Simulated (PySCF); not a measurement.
Question: What does the GFN2-xTB structure of `FC(F)=C(CS(=O)([O-])=O)F` look like in three dimensions? (Charge -1.)

Answer: 
```
atom  x, y, z in Å
O1    -1.859    1.044    1.314
S2    -1.700    0.142    0.189
O3    -2.656    0.348   -0.889
O4    -1.462   -1.246    0.537
C5    -0.070    0.690   -0.625
C6     0.997    0.217    0.229
F7     1.316    0.994    1.291
C8     1.620   -0.956    0.132
F9     2.552   -1.433    0.972
F10    1.486   -1.786   -0.909
H11   -0.135    1.769   -0.672
H12   -0.087    0.217   -1.597
```

Orientation and origin are arbitrary. Atoms count from 1 in this order. The 2 C–C bonds span 1.333 Å (C6=C8, drawn double) to 1.446 Å (C5–C6, drawn single), a spread of 0.113 Å. Of the pairs four or more bonds apart, O4···C8 is among the closest relative to their van der Waals radii: 3.12 Å, 97 % of the sum of Bondi's values. C8 (=CF2 carbon) is planar (angles 126.3°, 123.8° and 109.7°, sum 359.7°, 0.04 Å off the plane of its three neighbours). S2 (sulfonyl sulfur) is distorted tetrahedral (angles from 101.8° to 115.3°).

Bonds between heavy atoms (Å): O1=S2 1.450, S2=O3 1.455, S2–O4 1.451, S2–C5 1.902, C5–C6 1.446, C6–F7 1.354, C6=C8 1.333, C8–F9 1.343, C8–F10 1.338.

Computed geometry: GFN2-xTB, gas phase.

Point group: C1 (no symmetry element, even within 0.4 Å). GFN2-xTB frequencies: not computed here. Torsions: O1–S2–C5–C6 75°, S2–C5–C6–F7 -83°.

One conformer stands for the species.

Timing: the PBE0/pcSseg-1 NMR shielding run behind this (12 atoms in its input) took 34 s on one thread (processor not recorded).
